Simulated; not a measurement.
Computed with an electronic-structure code on PBE0-D4/def2-TZVP structures; ΔE is electronic, products minus reactants. CBS: MP2 limit from def2 TZ/QZ plus the TZ coupled-cluster correction, frozen cores. DFT in def2-TZVPP. B3LYP here is the variant with VWN-RPA as its local correlation; programs differ in this. For Ge outer-core shells are correlated without core-valence functions, which leaves a few kJ/mol of doubt a bond. Scalar relativity is left out up to krypton.

Reaction (substitution at a C–Ge bond): `[GeH3][C]1=N[SiH2]1` + silanol → `[SiH3]OC1=N[SiH2]1` + GeH₄

| level | ΔE (eV) |
| --- | --- |
| PBE-D4 | 0.10 |
| PBE0-D4 | 0.10 |
| B3LYP-D4 | 0.11 |
| ωB97M-V | 0.12 |
| PBE | 0.11 |
| PBE0 | 0.12 |
| CCSD(T)/def2-TZVPP | 0.21 |
| MP2/CBS(def2) | 0.27 |

Q: What does CCSD(T)/CBS give? (Estimate.)

A: Computed: +0.25 eV. The listed levels differ from it by -0.15, -0.15, -0.14, -0.13, -0.14, -0.13, -0.04, 0.02 eV.

Largest T1 diagnostic among the species: 0.015.

In def2-TZVPP, CCSD(T) changes the Hartree–Fock value by +0.13 eV (the triples alone add +0.00 eV) and MP2 changes it by +0.15 eV.

CCSD(T)/CBS has its own doubt, a few kJ/mol and more with outer-core shells, so smaller differences from it don't rank the levels.

Wall-clock times of runs on species here (5 to 10 atoms): PBE-D4/def2-TZVPP single point (4 runs), 0.8 to 3.7 s each; CCSD(T)/def2-TZVPP single point (4 runs), 2.8 s to 2.4 min each. They ran on 2 to 4 threads of Arm Neoverse V1 (where recorded). Some hosts were shared, and the program was a development build.
